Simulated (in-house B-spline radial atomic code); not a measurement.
# Ionising Bh⁺ with different functionals

Computed with a radial B-spline atomic code at the basis-set limit: four-component Dirac-Coulomb Hamiltonian, Fermi nucleus of rms radius 5.97332 fm, spin-restricted, spherical fractional occupations for the functionals, and exact exchange of hybrids averaged over the configuration. The ionisation energy is the difference of two self-consistent energies, [Rn] 5f14 6d4 7s2 → [Rn] 5f14 6d4 7s1, without Breit or QED terms; ε is the level of the shell that loses the electron (mean over j).

```tsv
method	rung	ΔSCF (eV)	-ε(7s) (eV)
B3LYP	global hybrid	18.67	15.63
BHandHLYP	global hybrid	18.14	16.39
PBE0	global hybrid	18.52	15.74
wB97X	range-separated hybrid	18.35	17.82
```

Among the functionals, which spreads more, the ΔSCF values or the orbital energies?

The orbital energies: ΔSCF values span about 0.53 eV and the orbital energies 2.19 eV; here energy differences depend much less on the functional than eigenvalues do.

How do they compare with the NIST value?

NIST lists 17.5 eV ± 0.5 (semi-empirical, ground level to ground level). Errors run from +0.64 to +1.17 eV. The correlated functionals all miss on the same side by more than they spread, so the cause is common to them (Breit-QED terms, spin polarisation, the choice among j levels, multiplet and fine-structure energies, or a listed next ion that isn't the cheapest removal here) and closeness doesn't rank the functionals.

Time and hardware: 4 timed runs behind this took 6.8 to 35 s of wall time each, on one thread (processor not recorded).
